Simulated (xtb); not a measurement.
Species: CH₂OS, SMILES `OC=S` (charge 0, multiplicity 1).

Give a relaxed geometry from GFN2-xTB (xtb).

This is not unique; one that fits is the end point of this relaxation (other conformers can exist; outside a Z-matrix the atoms follow the SMILES, hydrogens last).
Bonds (Å): O1–C2 1.316, O1–H4 0.973, C2–S3 1.616, C2–H5 1.086. Angles (°): C2–O1–H4 111.0, O1–C2–S3 125.4, O1–C2–H5 112.0, S3–C2–H5 122.6.
